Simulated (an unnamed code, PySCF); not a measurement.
C2H9FSi2, SMILES F[Si@@H](C[SiH3])C. Atoms are numbered in the order given.

```xyz
14

C     -2.2839    -0.8666     0.8915
Si    -0.8193    -0.5447    -0.2243
F     -1.0783     0.8759    -1.0060
C      0.7941    -0.3811     0.7140
Si     2.1418     0.5932    -0.1899
H     -2.1576    -1.8199     1.4317
H     -3.2215    -0.9240     0.3153
H     -2.3894    -0.0634     1.6392
H     -0.6967    -1.5896    -1.2745
H      0.6111     0.1036     1.6902
H      1.1763    -1.3964     0.9284
H      3.4459     0.4490     0.5173
H      1.7920     2.0369    -0.2463
H      2.3031     0.0786    -1.5784
```

Coordinates come from a TPSSh-D3(BJ)/def2-SVP optimisation. The structure was generated by enumeration; whether it is a known compound was not checked. The values are those of a single conformer.

Two levels are set side by side: PBE-D3(BJ)/def2-SVP (unnamed code) and TPSSh-D3(BJ)/def2-SVP (PySCF). Each level has its own optimised geometry; the coordinates shown are those of the second. Frequencies come from the Hessian of PySCF at each geometry. Differences are taken from unrounded values.

```tsv
quantity	TPSSh-D3(BJ)
mean bond length (Å)	1.442
bond C1–Si2 (Å)	1.869
bond Si2–F3 (Å)	1.642
bond Si2–C4 (Å)	1.873
bond C4–Si5 (Å)	1.893
bond C1–H6 (Å)	1.103
bond C1–H7 (Å)	1.102
bond C1–H8 (Å)	1.102
bond Si2–H9 (Å)	1.487
bond C4–H10 (Å)	1.105
bond C4–H11 (Å)	1.106
bond Si5–H12 (Å)	1.491
bond Si5–H13 (Å)	1.487
bond Si5–H14 (Å)	1.490
highest harmonic wavenumber (cm⁻¹)	3129
mean harmonic wavenumber (cm⁻¹)	1229
zero-point energy (kcal/mol)	63.23
```

Q: What does PBE-D3(BJ) give, and how far is it from TPSSh-D3(BJ)? (An estimate is asked for; the answer gives what the named calculation found.)

A: 
```csv
quantity,PBE-D3(BJ),PBE-D3(BJ) minus TPSSh-D3(BJ)
mean bond length (Å),1.452,0.009
bond C1–Si2 (Å),1.873,0.004
bond Si2–F3 (Å),1.652,0.010
bond Si2–C4 (Å),1.879,0.005
bond C4–Si5 (Å),1.898,0.005
bond C1–H6 (Å),1.110,0.007
bond C1–H7 (Å),1.109,0.007
bond C1–H8 (Å),1.109,0.007
bond Si2–H9 (Å),1.503,0.017
bond C4–H10 (Å),1.111,0.006
bond C4–H11 (Å),1.112,0.006
bond Si5–H12 (Å),1.506,0.016
bond Si5–H13 (Å),1.502,0.015
bond Si5–H14 (Å),1.505,0.015
highest harmonic wavenumber (cm⁻¹),3082,-47
mean harmonic wavenumber (cm⁻¹),1191,-38
zero-point energy (kcal/mol),61.27,-1.96
```

Exact exchange shortens and stiffens bonds; PBE has none. Differences between two approximate levels are no errors against the true value.
